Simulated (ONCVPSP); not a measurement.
**H: ONCV pseudisation with LDA (Perdew-Zunger), scalar-relativistic reference atom.**

ONCVPSP 4.0.1 input, shortened (lines: element, Z, core and valence counts, functional; n l f; lmax; l rc ep ncon nbas qcut; lloc lpopt rc5 dvloc0; l nproj debl; icmod fcfact rcfact), LDA (Perdew-Zunger), scalar-relativistic:

```
  H 1.00    0    1        3      upf
    1    0    0.75
    1
    0    0.90    0.00    4    7    8.90
    1    0.80    0.38    4    9   11.90
    4    5    0.60    2.00
    0    3    2.80
    1    2    3.10
    0    0.00    0.00
```

All-electron outer shells of the reference configuration (LDA (Perdew-Zunger), scalar-relativistic, ld1.x):

```tsv
shell	level (eV)	outermost node (bohr)	outermost maximum (bohr)
1s	-9.26	–	1.01
```

Calculated quality:

* Cutoffs needed: 22 Ha and 33 Ha (the cutoffs (Ha) at which the residual kinetic energy of the hardest occupied pseudo-wave falls to 1 and 0.1 mHa per electron)
* Ghost test: no bound ghost flagged; no localised positive-energy state flagged
* Largest excitation error: +0.1 meV (all-electron minus pseudo) for 1s0.5, out of 2 test configurations

Generation and tests took about 3.5 s on one core of a shared server CPU.
